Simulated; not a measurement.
Coupled-cluster diagnostics for Cu(CO)(OH) (CHCuO₂).

Geometry of the singlet (PBE0-D4/def2-TZVP):

| atom | x (Å) | y (Å) | z (Å) |
| --- | --- | --- | --- |
| Cu1 | -0.188 | 0.038 | 0.008 |
| C2 | 1.053 | 0.070 | -1.266 |
| O3 | 1.851 | 0.085 | -2.061 |
| O4 | -1.478 | 0.032 | 1.214 |
| H5 | -1.239 | -0.225 | 2.105 |

Correlated methods freeze 12 core orbitals.

Task: Estimate the CCSD(T) correlation energy, the shares of MP2 and (T), T1 and the reference's ⟨S²⟩ for: charge 0, singlet, own geometry in def2-TZVPP; charge 1, doublet, vertical in def2-TZVPP; and the rough time on 4 threads of Intel Xeon on a shared host.

Result: 
```tsv
state	basis	correlation (eV)	MP2 share (%)	(T) share (%)	T1	⟨S²⟩ (pure)	wall time
charge 0, singlet, own geometry	def2-TZVPP	-31.068	103.3	4.9	0.030	0.00 (0.00)	40 s
charge 1, doublet, vertical	def2-TZVPP	-29.080	101.6	4.4	0.036	0.76 (0.75)	4.9 min
```
Customary marks for T1 are 0.02 (closed shells), 0.045 (open shells) and about 0.05 (3d metals). T1 exceeds 0.02 in 2 of 2 rows and 0.045 in 0; the higher it lies, the less the single-reference result can be trusted.
